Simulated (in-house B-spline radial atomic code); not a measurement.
Checks on a self-consistent run for Rf⁺, [Rn] 5f14 6d1 7s1 8f1. Computed with a B-spline radial code for spherical atoms: Dirac-Hartree-Fock, average of configuration, Fermi nucleus of rms radius 5.95324 fm.

| orbital | q | ε (Eh) | <1/r> | <r²> | small-component weight |
| --- | --- | --- | --- | --- | --- |
| 1s1/2 | 2 | -5809.55683 | 155.765 | 0.000181324 | 0.17074 |
| 2s1/2 | 2 | -1148.14295 | 40.6543 | 0.00261112 | 0.04134 |
| 2p1/2 | 2 | -1111.65738 | 40.7543 | 0.00174106 | 0.041657 |
| 2p3/2 | 4 | -847.14331 | 26.2985 | 0.00289086 | 0.033144 |
| 3s1/2 | 2 | -304.81044 | 14.5191 | 0.0170281 | 0.014433 |
| 3p1/2 | 2 | -287.95283 | 14.4514 | 0.0150861 | 0.01443 |
| 3p3/2 | 4 | -224.57546 | 10.6197 | 0.0210518 | 0.011935 |
| 3d3/2 | 4 | -198.73565 | 10.5008 | 0.0155901 | 0.01179 |
| 3d5/2 | 6 | -187.03713 | 9.84043 | 0.0171374 | 0.011218 |
| 4s1/2 | 2 | -85.37444 | 6.20301 | 0.0771732 | 0.0054586 |
| 4p1/2 | 2 | -77.40807 | 6.09981 | 0.0757895 | 0.0053661 |
| 4p3/2 | 4 | -59.71665 | 4.82385 | 0.100072 | 0.0044616 |
| 4d3/2 | 4 | -47.28982 | 4.64539 | 0.0966436 | 0.0042232 |
| 4d5/2 | 6 | -44.21215 | 4.41172 | 0.103935 | 0.0040093 |
| 5s1/2 | 2 | -21.35000 | 2.79985 | 0.313955 | 0.0018981 |
| 5p1/2 | 2 | -17.91098 | 2.68796 | 0.332544 | 0.0017924 |
| 5p3/2 | 4 | -13.22293 | 2.2068 | 0.437237 | 0.0014465 |
| 4f5/2 | 6 | -27.85962 | 4.17321 | 0.0920312 | 0.0036418 |
| 4f7/2 | 8 | -26.99502 | 4.08593 | 0.0953163 | 0.003553 |
| 5d3/2 | 4 | -8.14452 | 1.98577 | 0.521057 | 0.001213 |
| 5d5/2 | 6 | -7.43837 | 1.8906 | 0.563614 | 0.0011319 |
| 6s1/2 | 2 | -3.90153 | 1.17786 | 1.49793 | 0.00047978 |
| 6p1/2 | 2 | -2.72967 | 1.06921 | 1.79026 | 0.00040544 |
| 6p3/2 | 4 | -1.88929 | 0.8508 | 2.60564 | 0.0002732 |
| 5f5/2 | 6 | -1.63388 | 1.43501 | 0.996788 | 0.00069272 |
| 5f7/2 | 8 | -1.51553 | 1.39184 | 1.06232 | 0.00065748 |
| 6d3/2 | 0.4 | -0.74338 | 0.574279 | 5.67911 | 0.00012197 |
| 6d5/2 | 0.6 | -0.71410 | 0.542122 | 6.23145 | 0.00010779 |
| 7s1/2 | 1 | -0.75083 | 0.422775 | 9.87209 | 6.9336e-05 |
| 8f5/2 | 0.42857 | -0.05638 | 0.0578912 | 628.849 | 1.8126e-06 |
| 8f7/2 | 0.57143 | -0.05638 | 0.0578979 | 629.071 | 1.8452e-06 |

Electron-electron repulsion V_ee = 13508.8936 hartree.

Problem. What total energy follows from the eigenvalues?

Solution. The eigenvalues count the repulsion twice, so E = Σqε - V_ee = -25183.165 - 13508.894 = -38692.059 hartree; the run printed -38692.059.

Problem. Does the Dirac virial theorem hold?

Solution. For a point nucleus E = -2c²Σq·w, with w the small-component weight. Here Σq·w = 1.028 and c = 137.0360, so the ratio E/(-2c²Σq·w) is 1.002158; the finite nucleus accounts for the departure from 1.

Problem. What diamagnetic shielding (Lamb formula) and susceptibility (Langevin formula) do the radii give?

Solution. σ = (α²/3)Σq<1/r> = 995.453/(3·137.036²) = 17670 ppm, and χ = -0.79199×10⁻⁶·Σq<r²> = -545.1×10⁻⁶ cm³/mol with Σq<r²> = 688.21 bohr². Both are non-relativistic formulas without the paramagnetism of open shells; for so heavy an element the full relativistic shielding is larger by tens of per cent and can be twice as large.

Cost: the run behind this took 4.5 s of wall time on one thread (processor not recorded).
